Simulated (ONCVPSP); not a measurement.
# Logarithmic derivatives: lawrencium, ONCV

- Element: Lr
- Generator: ONCVPSP 4.0.1
- Type: optimised norm-conserving Vanderbilt (ONCV)
- Functional: PBE
- Relativity: scalar-relativistic
- Frozen core: [Xe] 4f14 5d10
- Valence charge: 25
- Reference configuration: 5f14 6s2 6p6 7s1.75 7p1.25
- Partial waves: 6s+7s: rc 2.25 bohr, ncon 3, nbas 6, qcut 6.8 1/bohr, 2 projectors; 6p+7p: rc 2.45 bohr, ncon 5, nbas 8, qcut 7 1/bohr, 2 projectors; d scattering state at 0.08 Ha: rc 2.00 bohr, ncon 4, nbas 7, qcut 5.1 1/bohr, 1 projector; 5f: rc 0.85 bohr, ncon 4, nbas 8, qcut 11.3 1/bohr, 2 projectors, debl 1.8 Ha
- Local potential: polynomial inside 0.65 bohr (lpopt 3, dvloc0 -1 Ha)
- Core correction: Teter function, fcfact 2, rcfact 1.5

In the d channel the program set the typed energies aside and used 0.050 Ha.

The phase is arctan(r·R′/R) of the radial function R(r), unwrapped; energies in Ha, scanned from -4 to 5 Ha. A pole is an energy at which the radial function vanishes at the test radius. The pseudo phase is shifted by a multiple of π to meet the all-electron one at the reference energy, and phase errors are pseudo minus all-electron; the curves can meet again beyond the range given. Levels narrower than the energy grid can be missing from the lists of poles.

For each channel, where are the poles, and over which energies does the pseudopotential scatter like the atom?

```json
{"channel": "s", "radius (bohr)": "2.28", "reference energy (Ha)": "-0.25", "poles, all-electron": "-2.65, 2.54", "poles, pseudo": "-2.65, 1.57, 2.75", "unbroken range about the reference energy with phases within 0.05 rad": "below 1.5", "phase error 1 Ha above the reference energy (rad)": "-0.005"}
{"channel": "p", "radius (bohr)": "2.49", "reference energy (Ha)": "-0.08", "poles, all-electron": "-1.03, 3.12", "poles, pseudo": "-1.03, 3.08", "unbroken range about the reference energy with phases within 0.05 rad": "below 4.5", "phase error 1 Ha above the reference energy (rad)": "-0.001"}
{"channel": "d", "radius (bohr)": "2.03", "reference energy (Ha)": "0.05", "poles, all-electron": "1.62", "poles, pseudo": "1.54", "unbroken range about the reference energy with phases within 0.05 rad": "below 2.5", "phase error 1 Ha above the reference energy (rad)": "-0.006"}
{"channel": "f", "radius (bohr)": "0.86", "reference energy (Ha)": "-0.54", "poles, all-electron": "none", "poles, pseudo": "none", "unbroken range about the reference energy with phases within 0.05 rad": "the whole range", "phase error 1 Ha above the reference energy (rad)": "+0.000"}
```

Note: ghosts flagged at negative energy: s at -741.6 eV, p at -485.4 eV, d at -266.7 eV, f at -4814.2 eV; GHOST(+) flagged for s at 44.2 eV. A true bound ghost makes a file unfit for plane-wave use.

Phases in the s channel:

| E (Ha) | all-electron | pseudo |
| --- | --- | --- |
| -3.98 | 1.339 | 1.339 |
| -3.50 | 1.293 | 1.293 |
| -3.02 | 1.105 | 1.104 |
| -2.54 | -1.675 | -1.675 |
| -2.06 | -1.819 | -1.819 |
| -1.58 | -1.913 | -1.914 |
| -1.10 | -2.057 | -2.057 |
| -0.62 | -2.382 | -2.382 |
| -0.14 | -3.278 | -3.278 |
| 0.34 | -4.124 | -4.127 |
| 0.82 | -4.425 | -4.431 |
| 1.30 | -4.557 | -4.577 |
| 1.78 | -4.633 | -7.703 |
| 2.26 | -4.687 | -7.806 |
| 2.74 | -4.730 | -7.854 |
| 3.22 | -4.772 | -7.893 |
| 3.70 | -4.818 | -7.934 |
| 4.18 | -4.880 | -7.983 |
| 4.66 | -4.986 | -8.054 |

The ONCVPSP run behind this took 9.6 s of wall time on one thread (processor not recorded).
